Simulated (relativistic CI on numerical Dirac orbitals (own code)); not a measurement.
**Level scheme of Mt⁸¹⁺**

Method of calculation: Dirac-Coulomb-Breit CI, separate exchange-only KLI orbitals for each configuration, model QED, unscaled Slater integrals (own radial code, finite nucleus).

Configurations in the expansion (outside the closed core [Ne]): 3s2.3p6.3d10, 3s2.3p6.3d9.4s, 3s2.3p6.3d9.4p, 3s2.3p6.3d9.4d, 3s2.3p5.3d10.4s, 3s2.3p6.3d9.4f, 3s2.3p6.3d8.4s2, 3s2.3p5.3d10.4p, 3s2.3p6.3d8.4s.4p, 3s2.3p6.3d8.4s.4d, 3s2.3p6.3d9.5s, 3s2.3p5.3d10.4d, 3s2.3p6.3d8.4p2, 3s2.3p5.3d9.4s2, 3s2.3p5.3d10.4f, 3s2.3p6.3d9.5p, 3s2.3p6.3d8.4p.4d, 3s.3p6.3d10.4s, 3s2.3p6.3d9.5d, 3s2.3p5.3d9.4s.4p, 3s2.3p6.3d9.5f, 3s2.3p6.3d9.5g, 3s2.3p6.3d8.4d2, 3s2.3p5.3d9.4s.4d, 3s2.3p5.3d9.4p2, 3s.3p6.3d10.4p, 3s2.3p4.3d10.4s2, 3s2.3p6.3d9.6s, 3s.3p6.3d9.4s2, 3s2.3p5.3d10.5s, 3s2.3p6.3d9.6p, 3s2.3p5.3d9.4p.4d, 3s2.3p6.3d9.6d, 3s2.3p4.3d10.4s.4p, 3s.3p6.3d10.4d, 3s2.3p5.3d10.5p. Levels of other configurations are missing.

```csv
No.,Configuration,Term,J,E (eV),%,Lifetime (s),jj configuration (%)
41,3s2.3p6.3d9.4f,3H°,6,5558.00,100,1.91e-12,3d5/2^5 4f7/2 (100)
42,3s2.3p6.3d9.4f,1D°,2,5561.26,53,1.72e-12,3d5/2^5 4f7/2 (99)
43,3s2.3p6.3d9.4d,1S,0,5562.90,60,3.89e-14,3d3/2^3 3d5/2^6 4d3/2 (94)
44,3s2.3p6.3d9.4f,3F°,4,5569.26,65,1.85e-12,3d5/2^5 4f7/2 (100)
45,3s2.3p6.3d9.4f,3G°,5,5571.87,83,1.81e-12,3d5/2^5 4f7/2 (100)
46,3s2.3p6.3d9.4f,3D°,3,5573.17,46,1.78e-12,3d5/2^5 4f7/2 (99)
47,3s2.3p6.3d9.4f,1P°,1,5608.87,48,5.27e-16,3d5/2^5 4f7/2 (96)
48,3s2.3p6.3d9.4d,3P,1,5658.29,51,5.79e-13,3d3/2^3 3d5/2^6 4d5/2 (100)
49,3s2.3p6.3d9.4d,3G,4,5662.56,49,5.80e-13,3d3/2^3 3d5/2^6 4d5/2 (100)
50,3s2.3p6.3d9.4d,3D,2,5666.41,50,5.28e-13,3d3/2^3 3d5/2^6 4d5/2 (100)
51,3s2.3p6.3d9.4d,3F,3,5669.40,50,5.62e-13,3d3/2^3 3d5/2^6 4d5/2 (100)
52,3s2.3p5.3d10.4p,3D,3,5896.23,100,3.44e-14,3p3/2^3 4p3/2 (100)
53,3s2.3p5.3d10.4p,1P,1,5896.71,55,3.55e-14,3p3/2^3 4p3/2 (100)
54,3s2.3p5.3d10.4p,3P,2,5905.44,67,3.38e-14,3p3/2^3 4p3/2 (100)
55,3s2.3p6.3d9.4f,3H°,4,5928.71,84,8.33e-13,3d3/2^3 3d5/2^6 4f5/2 (100)
56,3s2.3p6.3d9.4f,3F°,2,5933.74,53,8.25e-13,3d3/2^3 3d5/2^6 4f5/2 (100)
57,3s2.3p5.3d10.4p,1S,0,5942.30,64,3.40e-14,3p3/2^3 4p3/2 (98)
58,3s2.3p6.3d9.4f,3G°,3,5942.44,69,7.98e-13,3d3/2^3 3d5/2^6 4f5/2 (100)
59,3s2.3p6.3d9.4f,1P°,1,5968.39,52,4.58e-16,3d3/2^3 3d5/2^6 4f5/2 (98)
60,3s2.3p6.3d9.4f,3P°,2,5977.46,51,1.83e-12,3d3/2^3 3d5/2^6 4f7/2 (100)
61,3s2.3p6.3d9.4f,3H°,5,5982.23,47,1.85e-12,3d3/2^3 3d5/2^6 4f7/2 (100)
62,3s2.3p6.3d9.4f,3F°,3,5988.36,42,1.81e-12,3d3/2^3 3d5/2^6 4f7/2 (100)
63,3s2.3p6.3d9.4f,3G°,4,5990.51,46,1.81e-12,3d3/2^3 3d5/2^6 4f7/2 (100)
64,3s2.3p5.3d10.4d,3P°,0,6158.60,100,3.35e-14,3p3/2^3 4d3/2 (100)
65,3s2.3p5.3d10.4d,3P°,1,6165.82,56,9.38e-15,3p3/2^3 4d3/2 (100)
66,3s2.3p5.3d10.4d,3F°,3,6166.16,53,3.11e-14,3p3/2^3 4d3/2 (100)
67,3s2.3p5.3d10.4d,3D°,2,6172.26,54,3.12e-14,3p3/2^3 4d3/2 (100)
68,3s2.3p5.3d10.4d,3F°,4,6320.91,100,8.80e-14,3p3/2^3 4d5/2 (100)
69,3s2.3p5.3d10.4d,1P°,1,6324.77,61,1.29e-15,3p3/2^3 4d5/2 (100)
70,3s2.3p5.3d10.4d,1D°,2,6324.98,47,9.19e-14,3p3/2^3 4d5/2 (100)
71,3s2.3p5.3d10.4d,3D°,3,6330.23,71,8.97e-14,3p3/2^3 4d5/2 (100)
72,3s2.3p5.3d10.4f,3D,1,6580.09,100,1.08e-13,3p3/2^3 4f5/2 (100)
73,3s2.3p5.3d10.4f,3G,4,6589.55,54,9.39e-14,3p3/2^3 4f5/2 (100)
74,3s2.3p5.3d10.4f,3D,2,6592.10,54,9.89e-14,3p3/2^3 4f5/2 (96)
75,3s2.3p5.3d10.4f,3F,3,6597.48,51,9.73e-14,3p3/2^3 4f5/2 (100)
76,3s2.3p5.3d10.4f,3G,5,6635.88,100,1.01e-13,3p3/2^3 4f7/2 (100)
77,3s2.3p5.3d10.4f,1F,3,6643.53,45,1.08e-13,3p3/2^3 4f7/2 (100)
78,3s2.3p5.3d10.4f,3F,4,6650.60,71,1.03e-13,3p3/2^3 4f7/2 (100)
79,3s2.3p5.3d10.4f,1D,2,6655.15,64,5.16e-14,3p3/2^3 4f7/2 (96)
80,3s2.3p6.3d9.5s,3D,3,6837.18,100,9.54e-15,3d5/2^5 5s (100)
81,3s2.3p6.3d9.5s,1D,2,6838.58,60,9.56e-15,3d5/2^5 5s (100)
82,3s2.3p6.3d9.5p,3P°,2,6933.50,49,1.02e-14,3d5/2^5 5p1/2 (100)
83,3s2.3p6.3d9.5p,3F°,3,6933.91,45,1.02e-14,3d5/2^5 5p1/2 (100)
84,3s2.3p5.3d10.4s,3P°,0,7194.05,100,5.10e-15,3p1/2 3p3/2^4 4s (100)
85,3s2.3p5.3d10.4s,3P°,1,7196.97,66,4.08e-15,3p1/2 3p3/2^4 4s (100)
86,3s2.3p6.3d9.5s,3D,1,7256.31,100,9.09e-15,3d3/2^3 3d5/2^6 5s (100)
87,3s2.3p6.3d9.5s,3D,2,7257.38,60,9.50e-15,3d3/2^3 3d5/2^6 5s (100)
88,3s2.3p6.3d9.5p,3F°,4,7338.22,100,3.06e-14,3d5/2^5 5p3/2 (100)
89,3s2.3p6.3d9.5p,3P°,2,7339.71,43,2.99e-14,3d5/2^5 5p3/2 (99)
90,3s2.3p6.3d9.5p,1P°,1,7340.17,55,1.62e-14,3d5/2^5 5p3/2 (100)
91,3s2.3p6.3d9.5p,3D°,3,7342.21,71,3.03e-14,3d5/2^5 5p3/2 (100)
92,3s2.3p6.3d9.5p,3F°,2,7352.60,71,1.02e-14,3d3/2^3 3d5/2^6 5p1/2 (99)
93,3s2.3p6.3d9.5p,3D°,1,7355.21,47,7.98e-15,3d3/2^3 3d5/2^6 5p1/2 (100)
94,3s2.3p5.3d10.4p,3D,1,7389.24,74,5.27e-15,3p1/2 3p3/2^4 4p1/2 (99)
95,3s2.3p5.3d10.4p,3P,0,7417.26,64,5.35e-15,3p1/2 3p3/2^4 4p1/2 (98)
96,3s2.3p6.3d9.5d,3P,1,7466.06,49,2.36e-14,3d5/2^5 5d3/2 (100)
97,3s2.3p6.3d9.5d,3G,4,7468.45,50,2.35e-14,3d5/2^5 5d3/2 (100)
98,3s2.3p6.3d9.5d,3D,2,7470.16,50,2.36e-14,3d5/2^5 5d3/2 (100)
99,3s2.3p6.3d9.5d,3F,3,7471.77,50,2.35e-14,3d5/2^5 5d3/2 (100)
100,3s2.3p6.3d9.5d,1P,1,7544.09,57,1.50e-14,3d5/2^5 5d5/2 (100)
101,3s2.3p6.3d9.5d,3G,5,7545.16,100,1.53e-14,3d5/2^5 5d5/2 (100)
102,3s2.3p6.3d9.5d,3D,3,7548.66,61,1.54e-14,3d5/2^5 5d5/2 (100)
103,3s2.3p6.3d9.5d,1D,2,7549.45,49,1.55e-14,3d5/2^5 5d5/2 (100)
104,3s2.3p6.3d9.5d,3F,4,7549.95,80,1.54e-14,3d5/2^5 5d5/2 (100)
105,3s2.3p6.3d9.5d,1S,0,7570.74,51,1.46e-14,3d5/2^5 5d5/2 (94)
106,3s2.3p6.3d8.4s2,3F,4,7597.75,82,5.94e-12,3d5/2^4 (99)
107,3s2.3p6.3d8.4s2,1D,2,7613.58,48,5.24e-12,3d5/2^4 (99)
108,3s2.3p6.3d8.4s2,1S,0,7648.23,54,1.37e-13,3d5/2^4 (95)
109,3s.3p6.3d10.4s,3S,1,7652.81,99,4.84e-15,3s 4s (99)
110,3s2.3p6.3d9.5f,3P°,0,7662.35,100,8.23e-15,3d5/2^5 5f5/2 (100)
```

Energies count from the lowest computed level; ° marks odd parity; lifetimes are radiative, by E1, M1, E2, M2 decay to levels of this space only. Filled j subshells are mostly left out of the jj labels.

The mean weight of the leading LS term, summed over parents, in these 70 levels is 65 %, and that of the leading jj configuration (from the same eigenvectors) 99 %, so jj coupling describes them better and the LS labels are nominal.

At this charge energies of transitions that change n are usually good to better than 1 %, and those within a shell (Δn = 0) to a few per cent.

LS names give the leading component of a level, which can be under half, so a name can repeat, a term be missing and a line seem to break the LS rules.

The run behind this took 4.3 s (wall time) on one thread (processor not recorded).
